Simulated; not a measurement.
mer-FeBr3(THF)3 (C12H24Br3FeO3), relaxed as a quartet with UKS r2SCAN-D4/def2-SVP, starting from the r2SCAN-D4/def2-SVP geometry of the neutral doublet. Force threshold 0.03 eV/Å.

Single mean-field runs in def2-SVP are fitted with def2-universal-jkfit. The charge 0 quartet is spin-contaminated (final ⟨S²⟩ up to 3.91, 3.75 for a pure state). The name describes the doublet; other states may take another shape.

Start:

```csv
atom,x (Å),y (Å),z (Å)
Fe1,0.1068,0.1482,0.8468
Br2,-0.7320,-2.1061,1.2448
Br3,0.8935,2.3811,0.2761
Br4,0.4389,0.5117,3.1658
O5,-0.1470,-0.1878,-1.1302
C6,0.8478,0.1104,-2.1470
C7,0.3438,-0.6048,-3.3898
C8,-1.1734,-0.5223,-3.2095
C9,-1.3215,-0.8014,-1.7249
H10,1.8227,-0.2347,-1.7749
H11,0.8870,1.2053,-2.2650
H12,0.7048,-0.1303,-4.3146
H13,0.6697,-1.6592,-3.3946
H14,-1.5348,0.4912,-3.4563
H15,-1.7307,-1.2452,-3.8248
H16,-2.2079,-0.3591,-1.2496
H17,-1.3014,-1.8772,-1.4865
O18,-1.8616,0.7849,0.9099
C19,-2.3337,2.0192,0.3123
C20,-3.8195,2.0344,0.6175
C21,-3.8370,1.4349,2.0237
C22,-2.8212,0.3117,1.9066
H23,-2.0689,1.9987,-0.7556
H24,-1.8055,2.8657,0.7795
H25,-4.2433,3.0485,0.5609
H26,-4.3731,1.3885,-0.0863
H27,-3.4995,2.1841,2.7594
H28,-4.8254,1.0666,2.3371
H29,-2.2685,0.0922,2.8299
H30,-3.2591,-0.6221,1.5201
O31,2.0773,-0.5103,0.6263
C32,2.4350,-1.9177,0.6009
C33,3.9507,-1.9167,0.5640
C34,4.2652,-0.7435,1.4917
C35,3.2203,0.2817,1.0837
H36,1.9390,-2.3725,-0.2695
H37,2.0437,-2.3995,1.5118
H38,4.3727,-2.8759,0.9014
H39,4.3204,-1.7165,-0.4573
H40,4.1151,-1.0414,2.5432
H41,5.2891,-0.3542,1.3865
H42,2.8800,0.9315,1.9006
H43,3.5415,0.9079,0.2357
```

```json
{"step": "1", "energy (eV)": "-263452.5589", "largest force component (eV/Å)": "0.700", "SCF passes": "51"}
{"step": "2", "energy (eV)": "-263452.6384", "largest force component (eV/Å)": "0.502", "SCF passes": "42"}
{"step": "3", "energy (eV)": "-263452.6728", "largest force component (eV/Å)": "0.259", "SCF passes": "42"}
{"step": "4 (rejected)", "energy (eV)": "-263452.4761", "largest force component (eV/Å)": "0.976", "SCF passes": "41"}
{"step": "5", "energy (eV)": "-263452.6817", "largest force component (eV/Å)": "0.127", "SCF passes": "46"}
{"step": "6", "energy (eV)": "-263452.6849", "largest force component (eV/Å)": "0.020", "SCF passes": "44"}
{"step": "7", "energy (eV)": "-263452.6860", "largest force component (eV/Å)": "0.028", "SCF passes": "43"}
{"step": "8", "energy (eV)": "-263452.6867", "largest force component (eV/Å)": "0.036", "SCF passes": "44"}
{"step": "9 (rejected)", "energy (eV)": "-263452.6866", "largest force component (eV/Å)": "0.086", "SCF passes": "42"}
{"step": "10", "energy (eV)": "-263452.6881", "largest force component (eV/Å)": "0.023", "SCF passes": "41"}
{"step": "11 (rejected)", "energy (eV)": "-263452.6878", "largest force component (eV/Å)": "0.061", "SCF passes": "43"}
{"step": "12", "energy (eV)": "-263452.6891", "largest force component (eV/Å)": "0.019", "SCF passes": "43"}
```

Force components are those of the run's own axes.

End:

```xyz
43

Fe    0.114    0.173    0.932
Br   -0.674   -2.070    1.413
Br    0.878    2.412    0.398
Br    0.412    0.592    3.265
O    -0.131   -0.196   -1.062
C     0.805    0.212   -2.096
C     0.358   -0.554   -3.330
C    -1.157   -0.622   -3.126
C    -1.254   -0.913   -1.639
H     1.818   -0.022   -1.740
H     0.722    1.304   -2.218
H     0.656   -0.049   -4.262
H     0.788   -1.570   -3.338
H    -1.619    0.350   -3.366
H    -1.649   -1.396   -3.734
H    -2.167   -0.552   -1.146
H    -1.134   -1.984   -1.406
O    -1.978    0.850    0.890
C    -2.462    2.033    0.216
C    -3.942    2.087    0.552
C    -3.941    1.556    1.987
C    -2.927    0.425    1.906
H    -2.231    1.931   -0.857
H    -1.915    2.910    0.601
H    -4.357    3.102    0.455
H    -4.519    1.415   -0.107
H    -3.587    2.337    2.681
H    -4.926    1.210    2.333
H    -2.370    0.242    2.836
H    -3.377   -0.525    1.570
O     2.176   -0.563    0.648
C     2.540   -1.946    0.433
C     4.059   -1.946    0.430
C     4.358   -0.878    1.484
C     3.312    0.180    1.171
H     2.072   -2.278   -0.508
H     2.127   -2.554    1.255
H     4.477   -2.936    0.670
H     4.451   -1.637   -0.555
H     4.195   -1.287    2.496
H     5.383   -0.481    1.436
H     2.972    0.756    2.043
H     3.642    0.884    0.387
```

By distances, no bond broke or formed. The bond that changes most is Fe1–O18, from 2.07 to 2.20 Å (atoms count from 1).

The force fell under the threshold at step 6, but the optimiser went on and released 0.004 eV more. No frequencies were taken in this run, so the end may be a saddle point.

Hardware: 2 threads of AMD EPYC 7R13 on a shared host and a share (18 GiB) of an NVIDIA H100 80GB HBM3. Wall time 99 s.
